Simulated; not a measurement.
Computed with an electronic-structure code on PBE0-D4/def2-TZVP structures; ΔE is electronic, products minus reactants. CBS: MP2 limit from def2 TZ/QZ plus the TZ coupled-cluster correction, frozen cores. Functionals use def2-TZVPP. B3LYP here is the variant with VWN-RPA as its local correlation; programs differ in this. One conformer a species, not always the lowest.

`OC(=S)N[SiH3]` + `FCO[SiH3]` → `FCO[SiH2][SiH3]` + `NC(O)=S`  (formal exchange of groups at the Si–N bond)

(1) Is it downhill or uphill in electronic energy at CCSD(T)/CBS, and by how much? (An estimate is asked.)

(2) What do these levels give: r2SCAN-D4, ωB97X-V, ωB97M-V, PBE, B3LYP, HF/def2-TZVPP, SCS-MP2/def2-TZVPP, CCSD/def2-TZVPP, CCSD(T)/def2-TZVPP, MP2/def2-QZVPP, SCS-MP2/def2-QZVPP, CCSD/CBS(def2)? (Best estimate.)

Largest T1 diagnostic among the species: 0.016.

## Answers

(1) Computed: Uphill: ΔE = +14.7 kcal/mol.

(2) The calculation gave: r2SCAN-D4 12.0, ωB97X-V 13.1, ωB97M-V 14.7, PBE 9.0, B3LYP 12.8, HF/def2-TZVPP 16.4, SCS-MP2/def2-TZVPP 17.3, CCSD/def2-TZVPP 14.9, CCSD(T)/def2-TZVPP 14.8, MP2/def2-QZVPP 17.1, SCS-MP2/def2-QZVPP 17.3, CCSD/CBS(def2) 14.7 kcal/mol.

From PBE to PBE0 (25 % exact exchange), in def2-TZVPP and without D4, ΔE moves by +1.3 kcal/mol.

Wall-clock times of runs on species here (7 to 12 atoms): PBE0-D4/def2-TZVPP single point (4 runs), 2.6 to 3.4 s each; CCSD(T)/def2-TZVPP single point (4 runs), 47 s to 3.6 min each. They ran on 2 to 4 threads of Arm Neoverse V1. The hosts were shared, so the times are rough. The program was a development build.
